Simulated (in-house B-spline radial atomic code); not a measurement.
Db³⁺: [Rn] (5f5/2)5 (5f7/2)8 (6d5/2)3 (an excited or competing configuration)

All numbers are computed (Dirac-Hartree-Fock, average of the jj configuration; Fermi nucleus of rms radius 5.95995 fm) with an all-electron radial atomic-structure program (B-spline basis), not measured.

Effective charges: Z_r = [3n² - l(l+1)]/(2<r>) from the radius, Z_e = n√(-2ε) from the energy, and Slater's rules. Values are occupation-weighted means over j. An effective charge above Z reflects the relativistic contraction of the inner shells.

```csv
shell,electrons,ε (eV),<r> (bohr),Z_r,Z_e,Slater
1s,2,-162070,0.01106,135.62,109.14,104.70
2s,2,-32180,0.04546,131.99,97.27,100.85
2p,6,-26122,0.04407,113.45,87.63,100.85
3s,2,-8581.8,0.1194,113.06,75.34,93.75
3p,6,-6902.6,0.1256,99.53,67.57,93.75
3d,10,-5382.5,0.1174,89.43,59.67,83.85
4s,2,-2431.5,0.2569,93.42,53.47,77.25
4p,6,-1870.4,0.2796,82.27,46.90,77.25
4d,10,-1303.3,0.2921,71.90,39.15,65.85
4f,14,-800.82,0.2805,64.17,30.69,54.45
5s,2,-629.19,0.5195,72.19,34.00,47.35
5p,6,-441.99,0.5856,62.33,28.50,47.35
5d,10,-241.82,0.6769,50.97,21.08,33.85
6s,2,-130.26,1.115,48.44,18.56,16.20
6p,6,-79.232,1.36,38.96,14.48,16.20
5f,13,-67.625,0.8748,36.01,11.15,22.80
6d,3,-33.302,2.026,25.17,9.39,5.30
```

The least bound orbital is 6d5/2 at -33.3 eV, and it is also the most diffuse (<r> = 2.026 bohr).

For the 1s electron the small component carries 17.5 % of the norm, the zero-frequency Breit interaction raises the level by 822.7 eV, self-energy by 616.3 eV, and vacuum polarisation lowers it by 191 eV.

Timing: the calculation behind this took 1.8 s of wall time on one thread (processor not recorded).
